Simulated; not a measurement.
Results of a calculation; reference values are marked as such.
All-electron atom: P2+ in [Ne] 3s2 4p1 (not the ground configuration). Level of theory: scalar-relativistic Kohn-Sham, r2SCAN, spin-polarised, spherical densities, finite nucleus; open shells are filled with parallel spins first; meta-GGA in the generalised Kohn-Sham scheme; Fermi nuclear charge, rms radius 3.1889 fm (a radial shooting solver on a logarithmic mesh with Libxc functionals).

Local quantities along the radius. ELF = 1/(1 + alpha^2) is the electron localisation function; alpha = (tau - tau_W)/tau_unif compares the Pauli kinetic energy density with that of the uniform gas (summed over spins). tau is taken from the large components.

```
   r/bohr * ELF (the largest magnitude, 1, reaches the edge; | marks zero)
 0.007439 |                                                      *
 0.009687 |                                                      *
  0.01261 |                                                      *
  0.01642 |                                                      *
  0.02139 |                                                      *
  0.02807 |                                                      *
  0.03655 |                                                      *
   0.0476 |                                                      *
  0.06198 |                                                     *
   0.0807 |                                                    *
   0.1059 |                                          *
   0.1379 |                    *
   0.1796 |           *
   0.2339 |                    *
    0.307 |                                      *
   0.3997 |                                              *
   0.5205 |                                              *
   0.6777 |                                      *
   0.8825 |         *
    1.158 |     *
    1.508 |                                        *
    1.964 |                                                  *
    2.557 | *
     3.33 | *
    4.371 |                         *
    5.692 |                        *
    7.411 |       *
     9.65 *
```

On this mesh the ELF has minima near r = 0.18, 1.0, 2.9 bohr, which separate the shells, and maxima near 0.45 (0.87), 2.0 (0.93), 5.0 (0.51).

Time and hardware: the run behind this took 0.26 s (wall time) on one thread (processor not recorded).
